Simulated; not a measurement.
Q: Successive ionisation energies (eV) of one element, from differences of total energies of ions in their ground configurations, starting at charge 22: 636.11, 665.83, 702.27, 733.08, 763.78, 900.40, 936.52, 1091.7, 1150.3, 1209.8, 1270.5, 1332.1, 1394.6, 1458.2, 1537.9, 1604.3, 1671.7, 1740.1, 1809.4, 1879.6, 1950.7, 2317.9. All-electron calculation, scalar-relativistic Kohn-Sham, LDA (Slater exchange, VWN5 correlation), spin-polarised, spherical densities, finite nucleus; open shells are filled with parallel spins first (spin-orbit coupling, left out, can overturn this in heavy ions); Fermi nuclear charge, rms radius 5.6697 fm. Program: a radial shooting solver on a logarithmic mesh with Libxc functionals. Which element is it?

A: Actinium (Z = 89). The first species listed is Ac22+ in [Kr] 4d10 4f14 5s2 5p5, the last Ac43+ in [Kr] 4d10.

Timing: 23 timed runs behind this took 0.16 to 0.23 s of wall time each (median 0.18 s), on one thread (processor not recorded).
